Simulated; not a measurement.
`OC([SiH3])[TeH]` + `NCN` → `NCN[SiH3]` + `OC[TeH]`  (ligand exchange at the Si–C bond)

Calculated with an electronic-structure code (gas phase, PBE0-D4/def2-TZVP geometries, no zero-point term in ΔE). CCSD(T)/CBS is the MP2 limit (def2-TZVPP, def2-QZVPP) plus CCSD(T) − MP2 in def2-TZVPP, frozen cores. DFT in def2-TZVPP. def2 core potentials past Kr. For Te outer-core shells are correlated without core-valence functions, which leaves a few kJ/mol of doubt a bond. One conformer a species, not always the lowest.

```
             level  ΔE (kcal/mol)
           ωB97X-V          -13.6
              PBE0          -13.2
CCSD(T)/def2-TZVPP          -13.2
SCS-MP2/def2-QZVPP          -14.0
```

(1) What does CCSD(T)/CBS give? (Estimate.)

Largest T1 diagnostic among the species: 0.012.

## Answers

(1) The calculation gave: -12.8 kcal/mol. The listed levels differ from it by -0.8, -0.4, -0.4, -1.2 kcal/mol.

In def2-TZVPP, CCSD(T) changes the Hartree–Fock value by +4.2 kcal/mol (the triples alone add +0.7 kcal/mol) and MP2 changes it by +4.1 kcal/mol. From PBE to PBE0 (25 % exact exchange), in def2-TZVPP and without D4, ΔE moves by −1.0 kcal/mol. The D4 term adds +1.0 kcal/mol with B3LYP and +0.5 kcal/mol with PBE0; it sums over pairs of atoms, weighted by their polarisabilities, and B3LYP, whose exchange is more repulsive, gets the larger term.

B3LYP here is the variant with VWN-RPA as its local correlation; programs differ in this.

CCSD(T)/CBS has its own doubt, a few kJ/mol and more with outer-core shells, so smaller differences from it don't rank the levels.

Wall-clock times of runs on species here (7 to 12 atoms): PBE0-D4/def2-TZVPP single point (4 runs), 1.9 to 2.9 s each; MP2/def2-QZVPP single point (4 runs), 13 to 20 s each; PBE0-D4/def2-TZVP relaxation (4 runs), 14 to 50 s each; CCSD(T)/def2-TZVPP single point (4 runs), 33 s to 3 min each. They ran on 2 to 4 threads of Arm Neoverse V1 or Arm Neoverse V2. The hosts were shared, and the program was a development build.
